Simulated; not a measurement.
`C[Se][SiH]([Se]C)[Se]C` + `C[Se]CO` → `C[Se][Si]([Se]C)([Se]C)[Se]C` + CH₃OH  (formal exchange of groups at the Si–H bond)

Gas-phase electronic energies from the program, PBE0-D4/def2-TZVP geometries. CCSD(T)/CBS adds triple-zeta CCSD(T) − MP2 to the extrapolated MP2 energy (def2 sets, frozen cores). This one scheme is used for every species. DFT in def2-TZVPP. For Se outer-core shells are correlated without core-valence functions, which leaves a few kJ/mol of doubt a bond. Scalar relativity is left out up to krypton. One conformer a species, not always the lowest.

CCSD(T)/CBS gives -115.7 kJ/mol.

Another level gave -100.4 kJ/mol. Which?
A. PBE-D4/def2-TZVPP
B. PBE0/def2-TZVPP
C. PBE0-D4/def2-TZVPP
D. MP2/def2-TZVPP

B. PBE0 -100.4, PBE-D4 -110.4, PBE0-D4 -115.1, MP2/def2-TZVPP -124.7 kJ/mol.

Largest T1 diagnostic among the species: 0.010.

From PBE to PBE0 (25 % exact exchange), in def2-TZVPP and without D4, ΔE moves by −5.4 kJ/mol. The D4 term adds −24.8 kJ/mol with B3LYP and −14.6 kJ/mol with PBE0; it sums over pairs of atoms, weighted by their polarisabilities, and B3LYP, whose exchange is more repulsive, gets the larger term. In def2-TZVPP, CCSD(T) changes the Hartree–Fock value by −20.4 kJ/mol (the triples alone add −4.0 kJ/mol) and MP2 changes it by −34.6 kJ/mol.

CCSD(T)/CBS has its own doubt, a few kJ/mol and more with outer-core shells, so smaller differences from it don't rank the levels.

B3LYP here is the variant with VWN-RPA as its local correlation; programs differ in this.

Wall-clock times of runs on species here (6 to 21 atoms): PBE-D4/def2-TZVPP single point (4 runs), 1.4 to 3.5 s each on 2 to 11 threads, plus one NVIDIA H100 GPU for 2 of the runs; CCSD(T)/def2-TZVPP single point (4 runs), 6.5 s to 2.3 min each on 2 to 11 threads, plus one NVIDIA H100 GPU for 2 of the runs. They ran on AMD EPYC 7R13 or Arm Neoverse V2 (where recorded). Some hosts and some GPUs were shared with other jobs. The program was a development build.
